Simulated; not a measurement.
Input file:

```yaml
crystal:
  periodic: [false, false, false]
  atoms:
    - { symbol: Al, position_ang: [0.076543, 0.523831, -0.394003] }
    - { symbol: O, position_ang: [-0.117557, 0.221692, 2.551979] }
    - { symbol: H, position_ang: [-1.036338, -0.052443, 2.581559] }
    - { symbol: "N", position_ang: [1.556191, 0.008344, -1.204518] }
    - { symbol: H, position_ang: [1.703472, -0.820805, -1.750256] }
    - { symbol: H, position_ang: [2.423568, 0.496281, -1.076731] }
    - { symbol: O, position_ang: [-1.428567, -0.248823, -0.570974] }
    - { symbol: H, position_ang: [-1.559743, -1.08913, -1.000699] }
    - { symbol: H, position_ang: [0.082165, 1.8448, 0.445697] }
    - { symbol: H, position_ang: [-0.147835, 1.116852, 2.152347] }
basis:
  gaussian: { orbitals: "6-31G*" }
hamiltonian:
  xc: { name: BHLYP }
  dispersion: d4
relax:
  f_tol: 0.03
  max_steps: 50
```

Launched with:

```bash
$ dft run input.yaml --threads 2 --pin off --max-ram 3072MiB --backend cpu --events-out ev --progress --plain --runs-dir out
```

Hardware: 2 threads of Intel(R) Xeon(R) Platinum 8259CL CPU @ 2.50GHz (Skylake/Cascade Lake) (shared host).

Task: Roughly how long does this run take, and how much memory?

Result: 33 s, with a peak of 0.17 GiB, for 16 ionic steps.
